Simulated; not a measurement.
`BCC1CO1` + `BO` → `BOC1CO1` + `BC`  (substitution at a C–C bond)

Isolated molecules relaxed with PBE0-D4/def2-TZVP; ΔE leaves out vibrations. CCSD(T)/CBS is the MP2 limit (def2-TZVPP, def2-QZVPP) plus CCSD(T) − MP2 in def2-TZVPP, frozen cores. This one scheme is used for every species. Functionals use def2-TZVPP. B3LYP here is the variant with VWN-RPA as its local correlation; programs differ in this. Each species was taken in one conformer, which may not be the lowest.

`BCC1CO1`:

```xyz
12

B    -1.474   -0.683   -1.181
C    -0.802   -0.118    0.101
C     0.582    0.438   -0.056
C     1.569    0.411    1.018
O     1.636   -0.514   -0.057
H    -2.443   -1.380   -1.092
H    -1.081   -0.376   -2.270
H    -1.489    0.700    0.392
H    -0.847   -0.821    0.940
H     0.691    1.207   -0.820
H     2.366    1.150    1.045
H     1.293   -0.015    1.980
```

`BO`:

```xyz
5

B    -0.352    0.132    0.189
O     0.474   -0.113   -0.847
H    -1.411    0.623   -0.070
H    -0.022   -0.136    1.313
H     1.311   -0.507   -0.585
```

`BOC1CO1`:

Z-matrix (Å, degrees):
```
C
O 1 1.386
O 1 1.386 2 115.3
C 1 1.454 2 122.0 3 69.7
H 1 1.087 2 111.4 3 -134.3
B 2 1.347 1 123.0 3 -119.2
H 4 1.086 1 118.6 2 -0.3
H 4 1.087 1 120.5 2 154.4
H 6 1.194 2 116.4 1 -178.6
H 6 1.200 2 120.4 1 1.2
```

`BC`:

```xyz
7

B     0.744    0.268    0.383
C    -0.607   -0.172   -0.231
H     1.238    1.321    0.095
H     1.358   -0.463    1.109
H    -1.265    0.642   -0.538
H    -0.308   -0.684   -1.164
H    -1.161   -0.913    0.347
```

(1) Is it downhill or uphill in electronic energy at CCSD(T)/CBS, and by how much? (Best estimate.)

(2) What do these levels give: PBE-D4, B3LYP-D4, ωB97M-V, B2PLYP, PBE0, HF/def2-TZVPP? (Estimate.)

Largest T1 diagnostic among the species: 0.014.

Results:

(1) The program gave: Uphill: ΔE = +32.0 kJ/mol.

(2) The program gave: PBE-D4 25.6, B3LYP-D4 24.4, ωB97M-V 27.2, B2PLYP 26.7, PBE0 27.0, HF/def2-TZVPP 23.0 kJ/mol.

In def2-TZVPP, CCSD(T) changes the Hartree–Fock value by +6.8 kJ/mol (the triples alone add −0.2 kJ/mol) and MP2 changes it by +12.1 kJ/mol.

Wall-clock times of runs on species here (5 to 12 atoms): PBE0-D4/def2-TZVPP single point (4 runs), 0.65 to 3.4 s each on 2 to 4 threads; B97M-V/def2-TZVPP single point (3 runs), 2.5 to 13 s each on 2 threads; wB97M-V/def2-TZVPP single point (4 runs), 2.7 to 14 s each on 2 to 4 threads; PBE0-D4/def2-TZVP relaxation (4 runs), 3.9 to 41 s each on 2 to 4 threads; MP2/def2-QZVPP single point (2 runs), 29 to 31 s each on 2 to 4 threads; CCSD(T)/def2-TZVPP single point (4 runs), 2.5 s to 2.8 min each on 2 to 4 threads. They ran on Arm Neoverse V1 or Arm Neoverse V2 (where recorded). Some hosts were shared, so the times are rough. The program was a development build.
